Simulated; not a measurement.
```yaml
crystal:
  periodic: [false, false, false]
  atoms:
    - {symbol: Ca, position_ang: [-2.263025, -1.195004, 0.417039]}
    - {symbol: Ca, position_ang: [-1.494531, -1.916693, -3.975283]}
    - {symbol: Ca, position_ang: [1.142411, 0.254018, -0.291877]}
    - {symbol: Ca, position_ang: [1.103224, 2.174264, 2.756871]}
    - {symbol: Se, position_ang: [-0.963314, 0.740776, 1.626858]}
    - {symbol: Se, position_ang: [2.937520, 1.782505, 0.971295]}
    - {symbol: Se, position_ang: [-0.462286, -1.839855, -1.504913]}
basis:
  gaussian: {orbitals: def2-TZVP, initial_orbitals: start.molden}
total_charge: 1
magnetization: {spin_polarized: true, initial_magnetization: 1}
hamiltonian: {xc: pbe0, dispersion: d4}
scf: {omitted_lower_state_checks: [starts]}
output: {orbitals: {seedname: orbitals}}
```

The file start.molden holds the orbitals of an earlier run on this structure, at another level or in another basis.

```sh
$ dft run in.yaml --threads 4 --pin off --events-out ev --progress --plain --max-ram 4787MiB
```

**Question.** Does this run fit into the memory that it is given?

**Answer.** No. It has 288 basis functions, and the program plans for 6 GiB where 5 GiB are given.

Cost: the PBE0-D4/def2-TZVP single point behind this (7 atoms in its input) lasted 6.5 s of wall time on 4 threads of Intel Xeon at 2.5 GHz. The host was shared, and the program was a development build.
